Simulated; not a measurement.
Reaction (ligand exchange at a Ge–C bond): `[GeH3][CH2]Br` + `O=C[SeH]` → `O=C[Se][GeH3]` + `CBr`

Computed with an electronic-structure code on PBE0-D4/def2-TZVP structures; ΔE is electronic, products minus reactants. CCSD(T)/CBS is the MP2 limit (def2-TZVPP, def2-QZVPP) plus CCSD(T) − MP2 in def2-TZVPP, frozen cores. Functionals use def2-TZVPP. B3LYP here is the variant with VWN-RPA as its local correlation; programs differ in this. For Br, Ge, Se outer-core shells are correlated without core-valence functions, which leaves a few kJ/mol of doubt a bond. Scalar relativity is left out up to krypton. One conformer a species, not always the lowest.

`[GeH3][CH2]Br`:

Z-matrix (Å, degrees):
```
Ge
C 1 1.963
H 1 1.534 2 109.0
H 1 1.534 2 109.0 3 120.5
H 1 1.540 2 108.6 3 -119.7
Br 2 1.942 1 110.6 3 -60.5
H 2 1.088 1 111.7 3 -179.2
H 2 1.088 1 111.7 3 58.2
```

`O=C[SeH]`:

```xyz
5

O     1.272    0.582    1.098
C     0.359    0.075    0.531
Se   -0.083    0.464   -1.305
H    -0.322   -0.663    0.992
H    -1.226   -0.458   -1.317
```

`O=C[Se][GeH3]`:

```xyz
8

O     1.071   -0.739   -1.361
C     0.277   -1.504   -0.903
Se   -0.975   -1.096    0.496
Ge   -0.228    1.145    0.704
H     0.176   -2.550   -1.243
H    -0.455    1.872   -0.623
H     1.246    1.143    1.114
H    -1.112    1.728    1.815
```

`CBr`:

```xyz
5

C     0.065    0.129   -0.116
Br   -0.617   -1.219    1.089
H     0.066   -0.287   -1.119
H     1.073    0.382    0.200
H    -0.588    0.994   -0.055
```

| level | ΔE (kJ/mol) |
| --- | --- |
| r2SCAN-D4 | -88.4 |
| B2PLYP | -87.0 |
| B3LYP | -86.8 |
| SCS-MP2/def2-TZVPP | -84.5 |
| HF/def2-QZVPP | -90.7 |
| MP2/def2-QZVPP | -86.8 |
| SCS-MP2/def2-QZVPP | -85.0 |
| CCSD/CBS(def2) | -84.1 |

Problem. What does CCSD(T)/CBS give? (An estimate is asked.)

Solution. The calculation gave: -84.5 kJ/mol. The listed levels differ from it by -3.9, -2.5, -2.3, 0.0, -6.2, -2.3, -0.5, 0.4 kJ/mol.

Largest T1 diagnostic among the species: 0.015.

In def2-TZVPP, CCSD(T) changes the Hartree–Fock value by +8.2 kJ/mol (the triples alone add −0.5 kJ/mol) and MP2 changes it by +5.1 kJ/mol.

CCSD(T)/CBS has its own doubt, a few kJ/mol and more with outer-core shells, so smaller differences from it don't rank the levels.

Wall-clock times of runs on species here (5 to 8 atoms): PBE0-D4/def2-TZVPP single point (4 runs), 1.7 to 3.3 s each; r2SCAN-D4/def2-TZVPP single point (4 runs), 2.8 to 5 s each; MP2/def2-QZVPP single point (4 runs), 9.5 to 23 s each; PBE0-D4/def2-TZVP relaxation (4 runs), 9 to 31 s each; CCSD(T)/def2-TZVPP single point (4 runs), 6 s to 2.7 min each; PBE0-D4/def2-TZVP vibrational analysis (3 runs), 26 to 80 s each. They ran on 2 to 4 threads of Arm Neoverse N1 or Arm Neoverse V2 (where recorded). Some hosts were shared, so the times are rough. The program was a development build.
